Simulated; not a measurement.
A set of 12 reactions (hydrolysis), with CCSD(T)/CBS values in kJ/mol:

```tsv
reaction	ΔE
`B/C(O)=C(/B)[SiH3]` + H₂O → `B/C(O)=C(/O)[SiH3]` + BH₃	78.2
`C[S][Cd][N](C)C` + H₂O → `C[S][Cd][OH]` + `CNC`	-27.5
`Cl/C=C/CCl` + H₂O → `OC/C=C/Cl` + HCl	26.6
`[SiH3][NH][AlH][SiH2]Cl` + H₂O → `[OH][AlH][NH][SiH3]` + `[SiH3]Cl`	-131.1
`C=[N][GeH]1[CH2][O]1` + H₂O → `[OH][GeH]1[CH2][O]1` + `C=N`	-13.2
`OCC(F)(F)C(F)F` + H₂O → `OCC(O)(F)F` + `FCF`	-3.6
`[NH]=[V]([NH2])([OH])[F]` + H₂O → `[NH]=[V]([OH])([OH])[F]` + NH₃	-33.4
`BO[SiH](F)C=C` + H₂O → `BO[SiH](O)F` + `C=C`	-105.1
`CB(N)[SiH2]C#N` + H₂O → `CB(N)O` + `N#C[SiH3]`	-116.9
`[CH3][Al]([SH])[Cl]` + H₂O → `[CH3][Al]([OH])[SH]` + HCl	32.2
`[NH]=[V]([NH2])([OH])[F]` + H₂O → `[NH]=[V]([NH2])([OH])[OH]` + H–F	33.1
`CCCCCSCCCCC` + H₂O → `CCCCCO` + `CCCCCS`	49.5
```

Isolated molecules relaxed with PBE0-D4/def2-TZVP; ΔE leaves out vibrations. CBS: MP2 limit from def2 TZ/QZ plus the TZ coupled-cluster correction, frozen cores. This one scheme is used for every species. Double bonds are as drawn, so ΔE can hold a change between cis and trans. DFT in def2-TZVPP. B3LYP here is the variant with VWN-RPA as its local correlation; programs differ in this. def2 core potentials past Kr. For Cd, Ge, V outer-core shells are correlated without core-valence functions, which leaves a few kJ/mol of doubt a bond. Scalar relativity is left out up to krypton. Each species was taken in one conformer, which may not be the lowest.

Q: Give the mean, mean absolute and largest difference (level minus CCSD(T)/CBS, kJ/mol) for: r2SCAN-D4, PBE0-D4, B3LYP-D4, ωB97X-V, ωB97M-V, B2PLYP, B3LYP, HF/def2-TZVPP, MP2/def2-TZVPP, CCSD(T)/def2-TZVPP, HF/def2-QZVPP, MP2/def2-QZVPP, MP2/CBS(def2), CCSD/CBS(def2). (Best estimate.)

A: Computed: 
```json
{"level": "r2SCAN-D4", "mean": "-4.2", "mean absolute": "6.1", "largest": "11.4"}
{"level": "PBE0-D4", "mean": "0.5", "mean absolute": "5.5", "largest": "15.3"}
{"level": "B3LYP-D4", "mean": "-3.9", "mean absolute": "5.5", "largest": "-10.6"}
{"level": "ωB97X-V", "mean": "-5.2", "mean absolute": "7.0", "largest": "-11.4"}
{"level": "ωB97M-V", "mean": "-4.4", "mean absolute": "6.0", "largest": "9.4"}
{"level": "B2PLYP", "mean": "-7.6", "mean absolute": "8.9", "largest": "-17.7"}
{"level": "B3LYP", "mean": "-10.1", "mean absolute": "12.2", "largest": "-29.6"}
{"level": "HF/def2-TZVPP", "mean": "-16.2", "mean absolute": "18.6", "largest": "-38.6"}
{"level": "MP2/def2-TZVPP", "mean": "-1.0", "mean absolute": "3.8", "largest": "-11.8"}
{"level": "CCSD(T)/def2-TZVPP", "mean": "-2.9", "mean absolute": "4.0", "largest": "-6.3"}
{"level": "HF/def2-QZVPP", "mean": "-16.4", "mean absolute": "18.9", "largest": "-37.9"}
{"level": "MP2/def2-QZVPP", "mean": "0.6", "mean absolute": "3.7", "largest": "-10.5"}
{"level": "MP2/CBS(def2)", "mean": "1.9", "mean absolute": "4.4", "largest": "10.6"}
{"level": "CCSD/CBS(def2)", "mean": "-1.8", "mean absolute": "2.5", "largest": "-5.4"}
```

The largest T1 diagnostic in the set is 0.030, for `[NH]=[V]([NH2])([OH])[OH]` (customary mark 0.02).

CCSD(T)/CBS is a level of theory with its own doubt, and the functionals carry their triple-zeta basis error, so these figures describe this set and don't rank the functionals.

Wall-clock times of runs on species here (2 to 33 atoms): PBE0-D4/def2-TZVPP single point (35 runs), 0.15 to 7 s each on 2 to 11 threads, plus one NVIDIA H100 GPU for 5 of the runs; B3LYP-D4/def2-TZVPP single point (35 runs), 0.25 to 11 s each on 2 to 11 threads, plus one NVIDIA H100 GPU for 5 of the runs; wB97X-V/def2-TZVPP single point (35 runs), 0.4 to 16 s each on 2 to 11 threads, plus one NVIDIA H100 GPU for 5 of the runs; CCSD(T)/def2-QZVPP single point (11 runs), 0.75 to 58 s each on 2 to 4 threads, plus one NVIDIA H100 GPU for 2 of the runs; PBE0-D4/def2-TZVP relaxation (35 runs), 0.65 s to 2.1 min each on 2 to 11 threads, plus one NVIDIA H100 GPU for 5 of the runs; PBE0-D4/def2-TZVP vibrational analysis (24 runs), 0.8 s to 7.5 min each on 2 to 4 threads, plus one NVIDIA H100 GPU for 2 of the runs. They ran on various AMD EPYC, Arm Neoverse and Intel Xeon processors (where recorded). Some hosts and some GPUs were shared with other jobs. The program was a development build.
